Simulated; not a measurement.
## Worked example: the barrier

An elementary step of C2H9NSi, closed shell (C₂H₉NSi (CN(C)[SiH3]) → C₂H₅N (C=NC) + SiH₄; bonds formed: Si1–H5; bonds broken: Si1–N2, C4–H5). “Start” is the structure reached by relaxing down from the saddle towards the reactants; PBE0-D4/def2-TZVP structures. The saddle:

```
13
angstrom
Si 0.6553 0.7223 1.1471
N 0.0415 -0.2328 -0.2849
C -0.7854 -1.4127 -0.2346
C 0.1041 0.5423 -1.3384
H 0.3245 1.9683 -0.0397
H -0.5766 1.2616 1.7884
H 2.0016 1.3466 1.3747
H 0.8890 -0.5435 1.9736
H -1.0671 -1.6120 0.7995
H -0.2585 -2.2909 -0.6184
H -1.6867 -1.2621 -0.8377
H 0.9864 1.1064 -1.5891
H -0.6282 0.4067 -2.1405
```

Basis: def2-TZVPP and def2-QZVPP; cores frozen in the correlated methods.

Energies in eV:

| quantity | saddle | start |
| --- | --- | --- |
| Hartree–Fock, triple zeta (X = 3) | -11545.03018 | -11549.13537 |
| Hartree–Fock, quadruple zeta (X = 4) | -11545.47188 | -11549.57455 |
| MP2 correlation, X = 3 | -19.34063 | -19.00803 |
| MP2 correlation, X = 4 | -20.59512 | -20.26530 |
| CCSD(T) correlation, X = 3 | -21.66391 | -21.17385 |

Problem. Work out the barrier at the basis limit: extrapolate Hartree–Fock as E(X) = E∞ + A exp(−7.88 √X) and the MP2 correlation as E(X) = E∞ + B X^−2.97 (the exponents that Neese and Valeev fitted for def2-TZVPP and QZVPP), then add CCSD(T) − MP2 in triple zeta.

Solution. Each step is linear, so take the differences first (saddle − start): Hartree–Fock 4.10519 (X = 3) and 4.10267 (X = 4); MP2 correlation -0.33260 and -0.32982; CCSD(T) correlation -0.49006.
Two points give E∞ = E(4) + w [E(4) − E(3)], with w = 1/(exp(7.88 (2 − √3)) − 1) = 0.1377 for Hartree–Fock and w = 1/((4/3)^2.97 − 1) = 0.7407 for the correlation.
Hartree–Fock: 4.10267 + 0.1377 × (-0.00252) = 4.1023 eV.
MP2 correlation: -0.32982 + 0.7407 × 0.00278 = -0.3278 eV.
CCSD(T) − MP2: -0.49006 − (-0.33260) = -0.1575 eV.
Sum: 4.1023 + (-0.3278) + (-0.1575) = 3.6170 eV, or 83.41 kcal/mol. Plain CCSD(T) in triple zeta gives 3.6151 eV, so the larger basis shifts the result by 0.0019 eV.

The T1 diagnostic stays at or below 0.021.

For scale, one of the runs: CCSD(T)/def2-TZVPP, 261 basis functions, launched by `dft run in.yaml --threads 4 --pin off --events-out ev --progress --plain --max-ram 9574MiB`. Time: 2.4 min of wall clock on 4 CPU threads of an Arm Neoverse V1; the host was shared. Peak host memory: 6.2 GiB.
